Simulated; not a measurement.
`C#CC[SiH2]C` + `BN[SiH](C)C` → `BN([SiH2]C)[SiH](C)C` + `C#CC`  (ligand exchange at the Si–C bond)

Calculated with an electronic-structure code (gas phase, PBE0-D4/def2-TZVP geometries, no zero-point term in ΔE). CBS: MP2 limit from def2 TZ/QZ plus the TZ coupled-cluster correction, frozen cores. This one scheme is used for every species. Functionals use def2-TZVPP. Each species was taken in one conformer, which may not be the lowest.

```
        level  ΔE (eV)
    r2SCAN-D4    -0.48
HF/def2-TZVPP    -0.51
```

Task: What does CCSD(T)/CBS give? (Estimate.)

Result: the program gave: -0.53 eV. The listed levels differ from it by 0.05, 0.02 eV.

Largest T1 diagnostic among the species: 0.011.

From PBE to PBE0 (25 % exact exchange), in def2-TZVPP and without D4, ΔE moves by −0.04 eV. The D4 term adds −0.11 eV with B3LYP and −0.06 eV with PBE0; it sums over pairs of atoms, weighted by their polarisabilities, and B3LYP, whose exchange is more repulsive, gets the larger term.

B3LYP here is the variant with VWN-RPA as its local correlation; programs differ in this.

CCSD(T)/CBS has its own doubt, a few kJ/mol and more with outer-core shells, so smaller differences from it don't rank the levels.

Wall-clock times of runs on species here: PBE0-D4/def2-TZVP vibrational analysis (2 runs), 21 s to 3.4 min each. They ran on 4 threads of Arm Neoverse V1 or Arm Neoverse V2. Shared hosts; development build.
